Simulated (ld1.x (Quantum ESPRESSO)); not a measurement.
**What one change does to a pseudopotential (neptunium (Np), TM semilocal)**

| Property | Result |
| --- | --- |
| Element | neptunium (Np) |
| Generator | ld1.x (Quantum ESPRESSO) 7.5 |
| Type | norm-conserving Troullier–Martins (semilocal form) |
| Functional | PBE |
| Relativity | scalar-relativistic |
| Frozen core | [Xe] 4f14 5d10 6s2 |
| Valence charge | 13 |
| Reference configuration | 5f4 6p6 6d1 7s0 7p0 (charge +2) |
| Partial waves | 6p (bound): rc 3.10 bohr; 6d (bound): rc 3.85 bohr; 5f (bound): rc 1.20 bohr; 7s (bound, empty): rc 2.70 bohr |
| Local potential | the s channel |
| Core correction | a·sin(br)/r model core, default radius (core density twice the valence density) |

Change: wave 7s (bound): rc 2.70 bohr becomes 7s (bound): rc 2.56 bohr.

Cutoffs: the cutoffs (Ry, on a coarse ladder) from which the occupation-weighted sum of valence levels, in a spherical-Bessel basis at the reference potential, stays within 10 and 1 mRy of its value at 400 Ry; they do not see the model core or the augmentation charge, which bear on the density cutoff. Errors are all-electron minus pseudo energies relative to the spin-unpolarised reference configuration.

Problem. How do hardness, ghosts and transferability respond?

Solution. The potential gets neither clearly harder nor softer (140 Ry and 160 Ry → 140 Ry and 160 Ry); both files keep a bound ghost (p); of the 7 tests that both files solve, the error grows in 2 and shrinks in 2 by more than 15 % and 0.3 meV (median size 12.9 → 11.2 meV). A semilocal file is local in each channel, so a ghost entry of none says nothing of the separable form that plane-wave codes build from it.

| quantity | base | changed |
| --- | --- | --- |
| cutoff, loose | 140 Ry | 140 Ry |
| cutoff, tight | 160 Ry | 160 Ry |
| bound ghosts | p | p |
| error for 5f4 6p6 6d1 7s2 7p0, meV [ΔE -19.07 eV] | +17 | +30 |
| error for 5f4 6p6 6d1 7s1 7p0, meV [ΔE -12.25 eV] | +6.1 | +9.6 |
| error for 5f4 6p6 6d0 7s0 7p0, meV [ΔE 18.35 eV] | -11 | -11 |
| error for 5f3 6p6 6d0 7s0 7p0, meV [ΔE 52.55 eV] | +150 | +150 |
| error for 5f4 6p6 6d0 7s2 7p0, meV [ΔE -13.69 eV] | -13 | -10 |
| error for 5f5 6p6 6d1 7s0 7p0, meV [ΔE -11.76 eV] | -35 | -35 |
| error for 5f5 6p6 6d0 7s1 7p0, meV [ΔE -13.79 eV] | +4.9 | +2.3 |
| s: phases at 4.21 bohr within 0.05 rad from the reference energy up to (Ry; the scan ends near 5) | -0.2 | -0.5 |
| p: phases at 4.21 bohr within 0.05 rad from the reference energy up to (Ry; the scan ends near 5) | -1.2 | -1.2 |
| d: phases at 4.21 bohr within 0.05 rad from the reference energy up to (Ry; the scan ends near 5) | 0.2 | 0.2 |
| f: phases at 4.21 bohr within 0.05 rad from the reference energy up to (Ry; the scan ends near 5) | to the end of the scan | to the end of the scan |

Base: These tests converged, but a pseudo level misses the all-electron one widely, so the file describes the atom poorly there or has found another state: 5f3 6p6 6d0 7s0 7p0: empty 7p by 15.0 eV. Changed file: These tests converged, but a pseudo level misses the all-electron one widely, so the file describes the atom poorly there or has found another state: 5f3 6p6 6d0 7s0 7p0: empty 7p by 15.0 eV. A true bound ghost makes a file unfit for plane-wave use even where its test errors are small: the radial tests pick states by their node count and pass the ghost by.

The phases are scanned on a grid, which can step over a narrow ghost, so a range of agreement may be shorter than given.

Two timed runs behind this took 2.3 s of wall time each, on one thread (processor not recorded).
